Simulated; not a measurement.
Species: Fm I. Configuration: [Rn] 5f12 7s2.

Calculated with a radial shooting solver on a logarithmic mesh with Libxc functionals: scalar-relativistic Kohn-Sham, LDA (Slater exchange, Perdew-Zunger correlation), spin-unpolarised, spherical densities, finite nucleus; Fermi nuclear charge, rms radius 5.89 fm (estimated from 0.836 A^(1/3) + 0.57 fm).

Energy parts (eV):
| part | energy |
|---|---|
| total | -943586.00 |
| kinetic | 1152426.41 |
| electron-nucleus | -2428807.09 |
| Hartree | 347325.24 |
| exchange-correlation | -14530.55 |

Orbitals (lengths in bohr, moments of r in powers of bohr; r(max) is where P^2 peaks):
| orbital | occ. | eigenvalue (eV) | r(max) | <1/r> |
|---|---|---|---|---|
| 1s | 2 | -142456.9 | 0.006927 | 143.6 |
| 2s | 2 | -27529.44 | 0.04228 | 33.92 |
| 2p | 6 | -22141.47 | 0.03708 | 26.91 |
| 3s | 2 | -7130.097 | 0.1204 | 12.39 |
| 3p | 6 | -5662.527 | 0.1253 | 10.45 |
| 3d | 10 | -4546.807 | 0.1029 | 9.592 |
| 4s | 2 | -1899.404 | 0.2670 | 5.434 |
| 4p | 6 | -1421.581 | 0.2896 | 4.664 |
| 4d | 10 | -996.8515 | 0.2920 | 4.207 |
| 4f | 14 | -566.9575 | 0.2494 | 3.869 |
| 5s | 2 | -436.0372 | 0.5427 | 2.522 |
| 5p | 6 | -282.1566 | 0.6080 | 2.140 |
| 5d | 10 | -136.5653 | 0.6780 | 1.796 |
| 5f | 12 | -5.1661 | 0.8255 | 1.208 |
| 6s | 2 | -60.0802 | 1.139 | 1.061 |
| 6p | 6 | -25.1561 | 1.396 | 0.8032 |
| 7s | 2 | -4.2512 | 3.161 | 0.3280 |

The highest occupied level is 7s at -4.251 eV. Summed over all electrons, <r^2> = 86.92 bohr^2, which gives a Langevin (diamagnetic) susceptibility term of -68.8 x 10^-6 cm^3/mol. The density falls to 0.001 e/bohr^3 at r = 4.99 bohr. For comparison, the ionisation energy in NIST's Atomic Spectra Database is 6.5 eV (semi-empirical). In exact Kohn-Sham theory the highest level is minus the ionisation energy, but local and semilocal functionals leave it too shallow, through self-interaction and a potential that decays too fast; potentials with the right tail come closer.

Beside tabulated values, note that spin-unpolarised runs miss the spin-polarisation part of the exchange energy of open shells, and scalar-relativistic runs lack spin-orbit coupling.

Timing: the calculation behind this took 0.18 s of wall time on one thread (processor not recorded).
